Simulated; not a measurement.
Reactions of C₃H₅NO (`NCC=C=O`).

Isolated molecules relaxed with PBE0-D4/def2-TZVP; ΔE leaves out vibrations. CCSD(T)/CBS is the MP2 limit (def2-TZVPP, def2-QZVPP) plus CCSD(T) − MP2 in def2-TZVPP, frozen cores. This one scheme is used for every species. DFT in def2-TZVPP. For Ga outer-core shells are correlated without core-valence functions, which leaves a few kJ/mol of doubt a bond. Scalar relativity is left out up to krypton. Each species was taken in one conformer, which may not be the lowest.

```json
{"reaction": "`NCC=C=O` + H₂O → `O=C=CO` + CH₃NH₂", "PBE0-D4 (kJ/mol)": "89", "CCSD(T)/CBS(def2) (kJ/mol)": "96"}
{"reaction": "`NCC=C=O` → `NC1CC1=O`", "PBE0-D4 (kJ/mol)": "75", "CCSD(T)/CBS(def2) (kJ/mol)": "85"}
{"reaction": "`NCC=C=O` + `[OH][GaH2]` → `N[CH2][GaH][OH]` + `C=C=O`", "PBE0-D4 (kJ/mol)": "-11", "CCSD(T)/CBS(def2) (kJ/mol)": "-14"}
{"reaction": "`NCC=C=O` + `OCS` → `NCSCO` + `C=C=O`", "PBE0-D4 (kJ/mol)": "-26", "CCSD(T)/CBS(def2) (kJ/mol)": "-22"}
```

Largest T1 diagnostic: 0.016, for `C=C=O`.

Wall-clock times of runs on species here: PBE0-D4/def2-TZVP vibrational analysis (8 runs), 0.8 s to 2.9 min each. They ran on 2 threads of various Arm Neoverse and Intel Xeon processors (where recorded). Some shared hosts; development build.
